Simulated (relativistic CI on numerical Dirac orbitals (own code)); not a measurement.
# Line list: Forbidden lines, Fm²⁸⁺

Computed by Dirac-Coulomb-Breit CI, KLI orbitals optimised for each configuration, QED by a radiative potential, unscaled Slater integrals (own radial code, finite nucleus).

CI space (outside the closed core [Kr] 4d10 4f14): 5s²5p⁶5d⁴, 5s²5p⁶5d³5f, 5s²5p⁵5d⁵, 5s²5p⁶5d³6s, 5s²5p⁶5d³5g, 5s5p⁶5d⁵, 5s²5p⁵5d⁴5f, 5s²5p⁶5d³6p, 5s²5p⁶5d²5f6s, 5s²5p⁵5d⁴5g, 5s5p⁶5d⁴5f, 5s²5p⁶5d²6s6p, 5s²5p⁶5d³6d, 5s²5p⁵5d⁴6s, 5s²5p⁶5d³6f, 5s²5p⁶5d³7s, 5s²5p⁶5d³7p, 5s²5p⁶5d²6s², 5s²5p⁶5d5f6s², 5s²5p⁶5d5g6s², 5s²5p⁵5d²5f6s², 5p⁶5d⁶, 5p⁵5d⁷, 5p⁵5d⁶5f. Double excitations out of closed p, d and f shells are left out; levels of such configurations are missing from the list, as are those of other unlisted configurations, and high levels can miss mixing partners. These lack a partner that the ground configuration has and come out too high: 5s²5p⁵5d⁴5g, 5s²5p⁵5d⁴6s.

```tsv
λ vac (Å)	Lower	Upper	Type	A (s⁻¹)	log gf
433.34	5s²5p⁶5d⁴ ⁵D2 [7]	5s²5p⁶5d⁴ ³P1 [28]	M1	2.62e+04	-5.66
436.72	5s²5p⁶5d⁴ ³H4 [8]	5s²5p⁶5d⁴ ¹G4 [30]	M1	8.68e+03	-5.65
462.15	5s²5p⁶5d⁴ ³H5 [10]	5s²5p⁶5d⁴ ¹G4 [30]	M1	2.95e+04	-5.07
504.00	5s²5p⁶5d⁴ ³F3 [13]	5s²5p⁶5d⁴ ¹G4 [30]	M1	2.28e+04	-5.11
519.92	5s²5p⁶5d⁴ ³H4 [8]	5s²5p⁶5d⁴ ³D3 [26]	M1	1.04e+04	-5.53
522.56	5s²5p⁶5d⁴ ³F3 [5]	5s²5p⁶5d⁴ ³F4 [17]	M1	1.98e+04	-5.14
522.76	5s²5p⁶5d⁴ ⁵D2 [4]	5s²5p⁶5d⁴ ³F2 [16]	M1	2.02e+04	-5.38
527.64	5s²5p⁶5d⁴ ⁵D3 [9]	5s²5p⁶5d⁴ ³D3 [26]	M1	9.59e+03	-5.55
538.62	5s²5p⁶5d⁴ ⁵D3 [9]	5s²5p⁶5d⁴ ³F2 [25]	M1	2.93e+04	-5.20
542.47	5s²5p⁶5d⁴ ³F3 [5]	5s²5p⁶5d⁴ ³F2 [16]	M1	5.57e+04	-4.91
576.18	5s²5p⁶5d⁴ ⁵D0 [6]	5s²5p⁶5d⁴ ³D1 [22]	M1	6.31e+04	-5.03
578.09	5s²5p⁶5d⁴ ⁵D2 [7]	5s²5p⁶5d⁴ ³D1 [22]	M1	6.92e+04	-4.98
592.73	5s²5p⁶5d⁴ ³H4 [8]	5s²5p⁶5d⁴ ³G5 [23]	M1	1.12e+04	-5.19
593.74	5s²5p⁶5d⁴ ³F2 [16]	5s²5p⁶5d⁴ ¹D2 [31]	M1	3.43e+04	-5.04
618.14	5s²5p⁶5d⁴ ³F3 [13]	5s²5p⁶5d⁴ ³D3 [26]	M1	3.17e+04	-4.90
622.49	5s²5p⁶5d⁴ ⁵D2 [7]	5s²5p⁶5d⁴ ³F3 [21]	M1	7.84e+04	-4.50
625.26	5s²5p⁶5d⁴ ⁵D2 [4]	5s²5p⁶5d⁴ ³F2 [15]	M1	1.36e+04	-5.40
627.84	5s²5p⁶5d⁴ ³F4 [3]	5s²5p⁶5d⁴ ³F3 [13]	M1	2.90e+04	-4.92
633.26	5s²5p⁶5d⁴ ³F3 [13]	5s²5p⁶5d⁴ ³F2 [25]	M1	3.45e+04	-4.98
633.28	5s²5p⁶5d⁴ ³H5 [10]	5s²5p⁶5d⁴ ³H6 [24]	M1	3.16e+04	-4.61
634.14	5s²5p⁶5d⁴ ³F2 [16]	5s²5p⁶5d⁴ ³F3 [29]	M1	2.05e+04	-5.06
640.57	5s²5p⁶5d⁴ ³H5 [10]	5s²5p⁶5d⁴ ³G5 [23]	M1	1.87e+04	-4.90
640.83	5s²5p⁶5d⁴ ³F2 [15]	5s²5p⁶5d⁴ ³D3 [26]	M1	1.46e+04	-5.20
648.08	5s²5p⁶5d⁴ ³F4 [17]	5s²5p⁶5d⁴ ¹G4 [30]	M1	2.14e+04	-4.92
656.42	5s²5p⁶5d⁴ ³H4 [8]	5s²5p⁶5d⁴ ⁵D4 [20]	M1	8.60e+04	-4.30
656.83	5s²5p⁶5d⁴ ⁵D3 [9]	5s²5p⁶5d⁴ ³F3 [21]	M1	4.84e+04	-4.66
657.10	5s²5p⁶5d⁴ ³F2 [15]	5s²5p⁶5d⁴ ³F2 [25]	M1	2.91e+04	-5.03
660.72	5s²5p⁶5d⁴ ⁵D1 [2]	5s²5p⁶5d⁴ ⁵D2 [7]	M1	7.91e+04	-4.59
663.22	5s²5p⁶5d⁴ ⁵D1 [2]	5s²5p⁶5d⁴ ⁵D0 [6]	M1	1.38e+05	-5.04
663.70	5s²5p⁶5d⁴ ³F4 [17]	5s²5p⁶5d⁴ ³F3 [29]	M1	3.28e+04	-4.82
665.42	5s²5p⁶5d⁴ ¹I6 [11]	5s²5p⁶5d⁴ ³H6 [24]	M1	2.64e+04	-4.64
668.78	5s²5p⁶5d⁴ ⁵D3 [9]	5s²5p⁶5d⁴ ⁵D4 [20]	M1	2.94e+04	-4.75
668.79	5s²5p⁶5d⁴ ³F3 [5]	5s²5p⁶5d⁴ ³G4 [14]	M1	1.12e+04	-5.17
673.48	5s²5p⁶5d⁴ ¹I6 [11]	5s²5p⁶5d⁴ ³G5 [23]	M1	1.32e+04	-5.01
679.09	5s²5p⁶5d⁴ ³F3 [5]	5s²5p⁶5d⁴ ³F3 [13]	M1	7.33e+03	-5.45
680.66	5s²5p⁶5d⁴ ⁵D2 [4]	5s²5p⁶5d⁴ ³D1 [12]	M1	5.51e+04	-4.94
693.83	5s²5p⁶5d⁴ ³D1 [12]	5s²5p⁶5d⁴ ³D1 [22]	M1	3.39e+04	-5.13
707.65	5s²5p⁶5d⁴ ³F4 [3]	5s²5p⁶5d⁴ ³H5 [10]	M1	2.78e+04	-4.64
735.95	5s²5p⁶5d⁴ ³G4 [14]	5s²5p⁶5d⁴ ³G5 [23]	M1	2.46e+04	-4.66
776.66	5s²5p⁶5d⁴ ³P0 [1]	5s²5p⁶5d⁴ ⁵D1 [2]	M1	5.35e+04	-4.84
776.91	5s²5p⁶5d⁴ ³F4 [3]	5s²5p⁶5d⁴ ³H4 [8]	M1	4.90e+04	-4.40
790.78	5s²5p⁶5d⁴ ⁵D2 [4]	5s²5p⁶5d⁴ ⁵D3 [9]	M1	2.27e+04	-4.83
836.76	5s²5p⁶5d⁴ ³F3 [5]	5s²5p⁶5d⁴ ⁵D3 [9]	M1	3.16e+04	-4.63
847.04	5s²5p⁶5d⁴ ⁵D2 [4]	5s²5p⁶5d⁴ ⁵D2 [7]	M1	1.54e+04	-5.08
856.95	5s²5p⁶5d⁴ ³F3 [5]	5s²5p⁶5d⁴ ³H4 [8]	M1	5.73e+03	-5.25
```

Terms are leading LS components. Brackets give the number of a level in order of energy, since labels repeat. The list gives strong lines, with weight on those to low levels, among the lowest 400 of 9729 levels, so that lines to higher ones, which can be the strongest, are missing. Levels whose partners in the same complex of configurations lie outside the list can be far off, and so can their lines. Rates are taken at the computed energies, electric ones in the length gauge.

At this charge energies of transitions that change n are usually good to better than 1 %, and those within a shell (Δn = 0) to a few per cent. Terms inside the open d or f shell come out 10 to 20 % too wide with unscaled integrals.

LS names give the leading component of a level, which can be under half, so a name can repeat, a term be missing and a line seem to break the LS rules.

The run behind this took 22 s of wall time on one thread of Intel Xeon Platinum 8375C (Ice Lake). The host was shared with other jobs, which can slow a run.
